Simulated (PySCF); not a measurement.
Predicted microwave data (PBE0/pcSseg-1 in PySCF (dipole) on a GFN2-xTB geometry, gas phase) for one isomer of CH14N2OSi4:

| Property | Result |
| --- | --- |
| Rotational constants | A = 1735, B = 587.9, C = 490.7 MHz |
| Dipole components | \|μa\| = 0.75 D, \|μb\| = 0.63 D, \|μc\| = 0.05 D |
| Inertial defect | -121.01 u·Å² |
| κ | -0.84 |

Question: Which structure is it? (One computed conformer of each.)
A. `[CH3:1][SiH2:2][N:3]([SiH2:4][NH2:5])[SiH2:6][O:7][SiH3:8]` with C1–Si2–N3–Si4 64°, Si2–N3–Si4–N5 -126°, N3–Si4–N5–H -43° and -177°, Si2–N3–Si6–O7 -176°, N3–Si6–O7–Si8 90°
B. `[CH3:1][SiH2:2][Si@:3]([NH2:4])([OH:5])[N:6]([SiH3:7])[SiH3:8]` with C1–Si2–Si3–N4 30°, Si2–Si3–N4–H -55° and 79°, Si2–Si3–O5–H -178°, Si2–Si3–N6–Si7 106°
C. `[CH3:1][NH:2][SiH2:3][O:4][SiH2:5][N:6]([SiH3:7])[SiH3:8]` with C1–N2–Si3–O4 -177°, N2–Si3–O4–Si5 -150°, Si3–O4–Si5–N6 -177°, O4–Si5–N6–Si7 179°
D. `[CH3:1][SiH2:2][N:3]([SiH3:4])[Si@:5]([NH2:6])([OH:7])[SiH3:8]` with C1–Si2–N3–Si4 92°, Si2–N3–Si5–N6 105°, N3–Si5–N6–H -177° and 49°, N3–Si5–O7–H 58°
E. `[NH2:1][SiH2:2][O:3][SiH2:4][N:5]([SiH3:6])[CH2:7][SiH3:8]` with H–N1–Si2–O3 -71° and 71°, N1–Si2–O3–Si4 82°, Si2–O3–Si4–N5 -89°, O3–Si4–N5–Si6 -170°, Si4–N5–C7–Si8 77°

Answer: A. It is C[SiH2]N([SiH2]N)[SiH2]O[SiH3], an asymmetric top, point group C1. The candidates at the same level (rigid rotor, commonest isotopes):

```csv
SMILES,A (MHz),B (MHz),C (MHz),μa (D),μb (D),μc (D),Δ (u·Å²),point group,rotor
C[SiH2]N([SiH2]N)[SiH2]O[SiH3],1735,587.9,490.7,0.75,0.63,0.05,-121.01,C1,asymmetric top
C[SiH2]N([SiH3])[Si@](N)(O)[SiH3],1266,730.6,610.9,1.17,0.19,1.92,-263.70,C1,asymmetric top
C[SiH2][Si@](N)(O)N([SiH3])[SiH3],1343,650.4,588.3,0.05,0.67,1.76,-294.34,C1,asymmetric top
N[SiH2]O[SiH2]N([SiH3])C[SiH3],1407,641.1,487.0,0.34,1.11,0.82,-109.93,C1,asymmetric top
CN[SiH2]O[SiH2]N([SiH3])[SiH3],2284,441.1,383.3,1.02,0.57,0.13,-48.32,C1,near-prolate asymmetric top
```

`N[SiH2]O[SiH2]N([SiH3])C[SiH3]` has A 19 % too low; `CN[SiH2]O[SiH2]N([SiH3])[SiH3]` has A 32 % too high; `C[SiH2][Si@](N)(O)N([SiH3])[SiH3]` has A 23 % too low; `C[SiH2]N([SiH3])[Si@](N)(O)[SiH3]` has A 27 % too low. No structure here is proved a minimum.

Timing: 5 timed runs behind this (PBE0/pcSseg-1 NMR shielding; inputs of 22 atoms) took 37 to 46 s of wall time each (median 39 s), on one thread of Intel Xeon 6975P-C. The hosts were shared with other jobs, which can slow a run.
